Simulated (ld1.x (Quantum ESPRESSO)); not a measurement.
## An odd input for ld1.x (Quantum ESPRESSO) 7.5 (Am (Z = 95))

Command:

```bash
ld1.x < Am.in > Am.out
```

Input:

```
&input
   title='Am', zed=95., rel=1, dft='PZ', iswitch=3,
   config='[Rn] 5f7 6d0 7s2 7p0',
   nld=4, rlderiv=4.10, eminld=-6.0, emaxld=5.0, deld=0.02
 /
 &inputp
   pseudotype=2, lpaw=.true., tm=.true., lloc=-1, rcloc=0.95,
   nlcc=.true., rcore=0.65,
   which_augfun='PSQ', rmatch_augfun=0.80,
   file_pseudopw='Am.UPF', file_wfcaegen='ae.wfc', file_wfcncgen='nc.wfc', file_beta='beta', file_chi='chi', file_wfcusgen='us.wfc'
 /
8
6S  1  0   2.00   0.00  1.75  1.80  0.0
7S  2  0   2.00   0.00  1.75  1.80  0.0
6P  2  1   6.00   0.00  2.45  3.35  0.0
7P  3  1   0.00   0.00  2.45  3.35  0.0
6D  3  2   0.00   0.00  2.85  3.80  0.0
6D  3  2   0.00   2.45  2.85  3.80  0.0
5F  4  3   7.00   0.00  0.85  1.00  0.0
5F  4  3   0.00   3.00  0.85  1.00  0.0
 &test
   configts(1)='5f7 6s2 6p6 6d0 7s2 7p0'
 /
```

This is an input that runs to its end, with one change: pseudotype changed from 3 to 2. The unchanged file is no sound one. Note: ghost state, extra bound levels that the all-electron valence spectrum of the same l lacks: d at -74.1 eV (s, p not tested). A true bound ghost makes a file unfit for plane-wave use. Its overlap operator is not positive definite.

**Question.** How does the run end?

**Answer.** The program refuses the input: "ld1_readin: PSQ requires pseudotype=3".

```
Program LD1 v.7.5

 %%%%%%%%%%%%%%%%%%%%%%%%%%%%%%%%%%%%%%%%%%%%%%%%%%%%%%%%%%%%%%%%%%%%%%%%%%%%%%
     Error in routine ld1_readin (1):
     PSQ requires pseudotype=3
 %%%%%%%%%%%%%%%%%%%%%%%%%%%%%%%%%%%%%%%%%%%%%%%%%%%%%%%%%%%%%%%%%%%%%%%%%%%%%%

     stopping ...
```
